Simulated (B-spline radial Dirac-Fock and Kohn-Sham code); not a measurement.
# What relativity does to the binding energies of Bk⁶⁸⁺

System: the Bk⁶⁸⁺ ion, configuration [Ar] 3d10 4s1.

Both columns are ΔSCF binding energies of the configuration average from an atomic code on a B-spline grid: non-relativistic Hartree-Fock with a point nucleus, and Dirac-Fock with a finite nucleus and the Coulomb interaction alone, averaged over the two j levels with weights 2j+1.

```
shell  Hartree-Fock (eV)  Dirac-Fock (eV)  shift (eV)  shift (%)
   1s           117236.4         137067.5   +19831.14     +16.92
   2s            24275.6          29906.6    +5630.97     +23.20
   2p            23659.9          25688.9    +2029.03      +8.58
   3p             8945.2           9617.9     +672.69      +7.52
   3d             8428.5           8491.1      +62.62      +0.74
   4s             4769.2           5373.4     +604.16     +12.67
```

Relativity binds 1s, 2s, 2p, 3p, 3d, 4s more strongly, among those listed most of all 2s in relative terms.

Values without a named source are computed, but for edge energies of neutral atoms, which are taken from tables.
